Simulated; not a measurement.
Basis sets compared for In(NMe2Et)H3 (C4H14InN). The state is a singlet with charge 0. Geometry r2SCAN-D4/def2-SVP. The program on 2 threads of AMD EPYC 7R13 on a shared host and a share (18 GiB) of an NVIDIA H100 80GB HBM3; times are rough, and most runs start from earlier orbitals.

```
atom    x (Å)    y (Å)    z (Å)
 In1  -1.9083   0.9388   0.8004
  N2   0.2613   0.3638  -0.0763
  C3   0.6626   1.4880  -0.9320
  C4   1.1952   0.2335   1.0484
  C5   0.2000  -0.8681  -0.8957
  C6  -0.2627  -2.1074  -0.1518
  H7   1.6634   1.3124  -1.3740
  H8   0.6854   2.4141  -0.3412
  H9  -0.0679   1.6116  -1.7450
 H10   0.8543  -0.5478   1.7401
 H11   2.2168  -0.0118   0.6943
 H12   1.2304   1.1845   1.5995
 H13  -0.4936  -0.6547  -1.7251
 H14   1.2015  -1.0421  -1.3453
 H15  -0.3702  -2.9357  -0.8682
 H16  -1.2399  -1.9474   0.3291
 H17   0.4533  -2.4310   0.6187
 H18  -1.5022   2.6020   1.1315
 H19  -1.9869  -0.1638   2.1469
 H20  -2.7924   0.5610  -0.6542
```

In the def2 sets In takes a core potential; there is no spin–orbit coupling.

Binding counts from free atoms (In doublet, N quartet, C triplet, H doublet) in the same basis, without a counterpoise term.

```tsv
level	functions	energy (Eh)	HOMO (eV)	LUMO (eV)	binding per atom (eV)	wall time
PBE-D4/def2-SVP	166	-405.2461	-5.97	-0.44	3.65	10 s
PBE-D4/def2-TZVP (with forces)	289	-405.4907	-6.07	-0.64	3.62	6.5 s
PBE0-D4/def2-SVP	166	-405.2920	-7.16	0.30	3.61	11 s
PBE0-D4/def2-TZVP	289	-405.5290	-7.23	0.08	3.59	11 s
```

Task: Estimate the rows for PBE-D4/def2-TZVPD, PBE0-D4/def2-TZVPD.

Result: 
| level | functions | energy (Eh) | HOMO (eV) | LUMO (eV) | binding per atom (eV) | wall time |
| --- | --- | --- | --- | --- | --- | --- |
| PBE-D4/def2-TZVPD | 367 | -405.4918 | -6.08 | -0.79 | 3.62 | 12 s |
| PBE0-D4/def2-TZVPD | 367 | -405.5298 | -7.24 | -0.12 | 3.59 | 10 s |
